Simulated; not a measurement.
Results of a calculation; reference values are marked as such.
All-electron atom: At XX in [Kr] 4d10 4f14 5s2 5p4.

Level of theory: scalar-relativistic Kohn-Sham, SCAN, spin-polarised, spherical densities, finite nucleus; open shells are filled with parallel spins first (spin-orbit coupling, left out, can overturn this in heavy ions); meta-GGA in the generalised Kohn-Sham scheme; Fermi nuclear charge, rms radius 5.5391 fm (a radial shooting solver on a logarithmic mesh with Libxc functionals).

Energy parts (hartree):
| part | energy |
|---|---|
| total | -22733.7331 |
| kinetic | 25973.3007 |
| electron-nucleus | -55910.2590 |
| Hartree | 7599.7100 |
| exchange-correlation | -396.4848 |

Orbitals (lengths in bohr, moments of r in powers of bohr):
orbital	occ.	eigenvalue (hartree)	<r^2>	<1/r>	<r>	<r^4>
1s up	1	-3542.811	0.0003253	107.2	0.01529	2.956e-07
1s down	1	-3542.793	0.0003253	107.2	0.01529	2.956e-07
2s up	1	-656.5088	0.004905	25.24	0.06427	0.00004192
2s down	1	-656.4976	0.004905	25.24	0.06427	0.00004192
2p up	3	-560.7760	0.004234	21.87	0.05881	0.00003568
2p down	3	-560.7590	0.004234	21.87	0.05881	0.00003568
3s up	1	-172.4252	0.03142	9.357	0.1657	0.001488
3s down	1	-172.4123	0.03142	9.357	0.1657	0.001488
3p up	3	-145.1192	0.03286	8.385	0.1683	0.001692
3p down	3	-145.1038	0.03286	8.385	0.1683	0.001691
3d up	5	-118.4841	0.02728	7.837	0.1527	0.001302
3d down	5	-118.4663	0.02728	7.837	0.1527	0.001302
4s up	1	-52.48052	0.1476	4.055	0.3618	0.03116
4s down	1	-52.46129	0.1477	4.051	0.3620	0.03119
4p up	3	-43.45872	0.1690	3.636	0.3859	0.04172
4p down	3	-43.44272	0.1690	3.634	0.3860	0.04169
4d up	5	-33.37418	0.1862	3.285	0.4023	0.05354
4d down	5	-33.35091	0.1860	3.286	0.4021	0.05333
4f up	7	-22.37933	0.1942	2.937	0.4067	0.06760
4f down	7	-22.34418	0.1934	2.941	0.4059	0.06680
5s up	1	-21.14983	0.6117	1.863	0.7419	0.5108
5s down	1	-21.00167	0.6080	1.873	0.7394	0.5053
5p up	3	-18.19524	0.7239	1.680	0.8062	0.7183
5p down	1	-18.03018	0.7218	1.686	0.8047	0.7161

The highest occupied level is 5p down at -490.63 eV. The density falls to 0.001 e/bohr^3 at r = 1.75 bohr. Spin moment in Bohr magnetons: 2.

The run behind this took 0.27 s of wall time on one thread (processor not recorded).
